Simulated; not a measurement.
At50+, configuration [Ar] 3d10 4s2 4p5.

Calculated with a radial shooting solver on a logarithmic mesh with Libxc functionals: Dirac Kohn-Sham, relativistic LDA (MacDonald-Vosko exchange, VWN5 correlation), spin-unpolarised, spherical densities, finite nucleus; open shells fill j = l - 1/2 first; Fermi nuclear charge, rms radius 5.5391 fm.

Energy parts (Ry):
| part | energy |
|---|---|
| total | -42064.4421 |
| kinetic | 50000.7600 |
| electron-nucleus | -99642.7061 |
| Hartree | 8071.9649 |
| exchange-correlation | -494.4609 |

Orbitals (lengths in bohr, moments of r in powers of bohr; r(90%) holds 90 % of the orbital's charge):
[
 {"orbital": "1s1/2", "occ.": "2", "eigenvalue (Ry)": "-7173.845", "r(90%)": "0.0282", "<r^2>": "0.0003285", "small-component weight": "1.05e-01"},
 {"orbital": "2s1/2", "occ.": "2", "eigenvalue (Ry)": "-1459.469", "r(90%)": "0.100", "<r^2>": "0.004886", "small-component weight": "2.45e-02"},
 {"orbital": "2p1/2", "occ.": "2", "eigenvalue (Ry)": "-1412.824", "r(90%)": "0.0874", "<r^2>": "0.003415", "small-component weight": "2.46e-02"},
 {"orbital": "2p3/2", "occ.": "4", "eigenvalue (Ry)": "-1224.185", "r(90%)": "0.0996", "<r^2>": "0.004580", "small-component weight": "2.15e-02"},
 {"orbital": "3s1/2", "occ.": "2", "eigenvalue (Ry)": "-494.7019", "r(90%)": "0.241", "<r^2>": "0.03073", "small-component weight": "8.56e-03"},
 {"orbital": "3p1/2", "occ.": "2", "eigenvalue (Ry)": "-473.9446", "r(90%)": "0.232", "<r^2>": "0.02770", "small-component weight": "8.50e-03"},
 {"orbital": "3p3/2", "occ.": "4", "eigenvalue (Ry)": "-429.8420", "r(90%)": "0.253", "<r^2>": "0.03342", "small-component weight": "7.62e-03"},
 {"orbital": "3d3/2", "occ.": "4", "eigenvalue (Ry)": "-396.6685", "r(90%)": "0.227", "<r^2>": "0.02510", "small-component weight": "7.48e-03"},
 {"orbital": "3d5/2", "occ.": "6", "eigenvalue (Ry)": "-387.2170", "r(90%)": "0.233", "<r^2>": "0.02662", "small-component weight": "7.24e-03"},
 {"orbital": "4s1/2", "occ.": "2", "eigenvalue (Ry)": "-235.1754", "r(90%)": "0.464", "<r^2>": "0.1208", "small-component weight": "3.80e-03"},
 {"orbital": "4p1/2", "occ.": "2", "eigenvalue (Ry)": "-226.0460", "r(90%)": "0.462", "<r^2>": "0.1180", "small-component weight": "3.73e-03"},
 {"orbital": "4p3/2", "occ.": "3", "eigenvalue (Ry)": "-211.3230", "r(90%)": "0.492", "<r^2>": "0.1350", "small-component weight": "3.45e-03"}
]

The highest occupied level is 4p3/2 at -2875.2 eV. For comparison, the ionisation energy in NIST's Atomic Spectra Database is 2905 eV (theoretical). In exact Kohn-Sham theory the highest level is minus the ionisation energy, but local and semilocal functionals leave it too shallow, through self-interaction and a potential that decays too fast; potentials with the right tail come closer. Summed over all electrons, <r^2> = 1.429 bohr^2, which gives a Langevin (diamagnetic) susceptibility term of -1.13 x 10^-6 cm^3/mol.

Beside tabulated values, note that spin-unpolarised runs miss the spin-polarisation part of the exchange energy of open shells.

Run time: the run behind this took 0.06 s of wall time on one thread (processor not recorded).
